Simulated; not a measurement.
Calculated with an electronic-structure code (gas phase, PBE0-D4/def2-TZVP geometries, no zero-point term in ΔE). CCSD(T)/CBS is the MP2 limit (def2-TZVPP, def2-QZVPP) plus CCSD(T) − MP2 in def2-TZVPP, frozen cores. This one scheme is used for every species. Functionals use def2-TZVPP. B3LYP here is the variant with VWN-RPA as its local correlation; programs differ in this. HSE06 is defined as in plane-wave codes. Each species was taken in one conformer, which may not be the lowest. Close contacts that the SMILES don't draw, and that count in the energies: Cl···Al 2.59 Å in `[OH][Al]([F])[CH2]Cl`.

Consider the substitution at a C–C bond: `C[CH2][Al]([OH])[F]` + HCl → `[OH][Al]([F])[CH2]Cl` + CH₄.

`C[CH2][Al]([OH])[F]`:

Cartesian coordinates in Å:
```
C -1.393 -0.031 0.641
C -0.216 -0.886 0.171
Al 1.277 0.087 -0.595
O 1.246 1.772 -0.709
F 2.612 -0.718 -1.151
H -1.821 0.552 -0.178
H -2.195 -0.644 1.062
H -1.091 0.685 1.409
H -0.548 -1.622 -0.572
H 0.174 -1.492 0.999
H 1.955 2.297 -1.077
```

HCl:

Cartesian coordinates in Å:
```
Cl 0.185 0.541 0.286
H -0.185 -0.541 -0.286
```

`[OH][Al]([F])[CH2]Cl`:

Cartesian coordinates in Å:
```
O -1.632 0.505 -0.986
Al -0.224 0.669 -0.077
F 0.474 2.144 0.153
C 0.556 -0.891 0.751
Cl 1.628 -1.022 -0.741
H -2.018 1.204 -1.509
H 1.225 -0.792 1.602
H -0.010 -1.817 0.806
```

CH₄:

Z-matrix (Å, degrees):
```
C
H 1 1.090
H 1 1.090 2 109.5
H 1 1.090 2 109.5 3 -120.0
H 1 1.090 2 109.5 3 120.0
```

```json
{"level": "LDA (SPW92)", "ΔE (kJ/mol)": "15.5", "difference from CCSD(T)/CBS": "3.7"}
{"level": "PBE-D4", "ΔE (kJ/mol)": "8.5", "difference from CCSD(T)/CBS": "-3.3"}
{"level": "revPBE-D4", "ΔE (kJ/mol)": "8.0", "difference from CCSD(T)/CBS": "-3.8"}
{"level": "BLYP-D4", "ΔE (kJ/mol)": "5.8", "difference from CCSD(T)/CBS": "-6.0"}
{"level": "r2SCAN-D4", "ΔE (kJ/mol)": "4.3", "difference from CCSD(T)/CBS": "-7.5"}
{"level": "PBE0-D4", "ΔE (kJ/mol)": "11.5", "difference from CCSD(T)/CBS": "-0.3"}
{"level": "B3LYP-D4", "ΔE (kJ/mol)": "8.5", "difference from CCSD(T)/CBS": "-3.3"}
{"level": "r2SCANh-D4", "ΔE (kJ/mol)": "5.8", "difference from CCSD(T)/CBS": "-6.0"}
{"level": "r2SCAN0-D4", "ΔE (kJ/mol)": "7.9", "difference from CCSD(T)/CBS": "-3.9"}
{"level": "HSE06-D4", "ΔE (kJ/mol)": "11.2", "difference from CCSD(T)/CBS": "-0.6"}
{"level": "BHLYP-D4", "ΔE (kJ/mol)": "10.0", "difference from CCSD(T)/CBS": "-1.8"}
{"level": "CAM-B3LYP-D4", "ΔE (kJ/mol)": "12.7", "difference from CCSD(T)/CBS": "0.9"}
{"level": "ωB97X-V", "ΔE (kJ/mol)": "10.8", "difference from CCSD(T)/CBS": "-1.0"}
{"level": "ωB97M-V", "ΔE (kJ/mol)": "10.0", "difference from CCSD(T)/CBS": "-1.8"}
{"level": "B2PLYP", "ΔE (kJ/mol)": "9.5", "difference from CCSD(T)/CBS": "-2.3"}
{"level": "PBE-QIDH", "ΔE (kJ/mol)": "13.1", "difference from CCSD(T)/CBS": "1.3"}
{"level": "PBE", "ΔE (kJ/mol)": "8.4", "difference from CCSD(T)/CBS": "-3.4"}
{"level": "revPBE", "ΔE (kJ/mol)": "6.6", "difference from CCSD(T)/CBS": "-5.2"}
{"level": "PBE0", "ΔE (kJ/mol)": "11.3", "difference from CCSD(T)/CBS": "-0.5"}
{"level": "B3LYP", "ΔE (kJ/mol)": "8.5", "difference from CCSD(T)/CBS": "-3.3"}
{"level": "r2SCANh", "ΔE (kJ/mol)": "5.5", "difference from CCSD(T)/CBS": "-6.3"}
{"level": "r2SCAN0", "ΔE (kJ/mol)": "7.7", "difference from CCSD(T)/CBS": "-4.1"}
{"level": "HSE06", "ΔE (kJ/mol)": "11.1", "difference from CCSD(T)/CBS": "-0.7"}
{"level": "BHLYP", "ΔE (kJ/mol)": "10.8", "difference from CCSD(T)/CBS": "-1.0"}
{"level": "CAM-B3LYP", "ΔE (kJ/mol)": "12.6", "difference from CCSD(T)/CBS": "0.8"}
{"level": "LC-ωPBE", "ΔE (kJ/mol)": "16.0", "difference from CCSD(T)/CBS": "4.2"}
{"level": "HF/def2-SVP", "ΔE (kJ/mol)": "16.4", "difference from CCSD(T)/CBS": "4.6"}
{"level": "MP2/def2-SVP", "ΔE (kJ/mol)": "24.0", "difference from CCSD(T)/CBS": "12.2"}
{"level": "CCSD/def2-SVP", "ΔE (kJ/mol)": "23.1", "difference from CCSD(T)/CBS": "11.3"}
{"level": "CCSD(T)/def2-SVP", "ΔE (kJ/mol)": "21.9", "difference from CCSD(T)/CBS": "10.1"}
{"level": "HF/def2-TZVPP", "ΔE (kJ/mol)": "10.2", "difference from CCSD(T)/CBS": "-1.6"}
{"level": "MP2/def2-TZVPP", "ΔE (kJ/mol)": "13.8", "difference from CCSD(T)/CBS": "2.0"}
{"level": "SCS-MP2/def2-TZVPP", "ΔE (kJ/mol)": "12.5", "difference from CCSD(T)/CBS": "0.7"}
{"level": "CCSD/def2-TZVPP", "ΔE (kJ/mol)": "15.5", "difference from CCSD(T)/CBS": "3.7"}
{"level": "CCSD(T)/def2-TZVPP", "ΔE (kJ/mol)": "13.3", "difference from CCSD(T)/CBS": "1.5"}
{"level": "HF/def2-QZVPP", "ΔE (kJ/mol)": "10.4", "difference from CCSD(T)/CBS": "-1.4"}
{"level": "MP2/def2-QZVPP", "ΔE (kJ/mol)": "13.0", "difference from CCSD(T)/CBS": "1.2"}
{"level": "HF/CBS(def2)", "ΔE (kJ/mol)": "10.4", "difference from CCSD(T)/CBS": "-1.4"}
{"level": "MP2/CBS(def2)", "ΔE (kJ/mol)": "12.3", "difference from CCSD(T)/CBS": "0.5"}
{"level": "CCSD/CBS(def2)", "ΔE (kJ/mol)": "14.0", "difference from CCSD(T)/CBS": "2.2"}
{"level": "CCSD(T)/CBS", "ΔE (kJ/mol)": "11.8", "difference from CCSD(T)/CBS": "0"}
```

Largest T1 diagnostic among the species: 0.012.

At CCSD(T), def2-SVP lies +10.1 kJ/mol from the extrapolated value and def2-TZVPP +1.5 kJ/mol. Leaving LDA and LC-ωPBE aside and taking each functional with its dispersion term where it has one, the values spread over 8.8 kJ/mol, from r2SCAN-D4 to PBE-QIDH. LDA lies +7.1 kJ/mol from PBE without D4. From BLYP to BHLYP (50 % exact exchange), in def2-TZVPP and without D4, ΔE moves by +5.2 kJ/mol.

CCSD(T)/CBS has its own doubt, a few kJ/mol and more with outer-core shells, so smaller differences from it don't rank the levels.

Wall-clock times of runs on species here (2 to 11 atoms): revPBE-D4/def2-TZVPP single point (4 runs), 0.2 to 2.9 s each on 2 to 4 threads; BHLYP-D4/def2-TZVPP single point (4 runs), 0.25 to 4.6 s each on 2 to 4 threads; r2SCAN-D4/def2-TZVPP single point (4 runs), 0.6 to 7 s each on 2 to 4 threads; CCSD(T)/def2-QZVPP single point (2 runs), 0.95 to 4.8 s each on 2 threads; wB97M-V/def2-TZVPP single point (4 runs), 0.8 to 16 s each on 2 to 4 threads; CCSD(T)/def2-TZVPP single point (4 runs), 0.25 s to 2.5 min each on 2 to 4 threads. The processor was Arm Neoverse V2 (where recorded). Some hosts were shared, so the times are rough. The program was a development build.
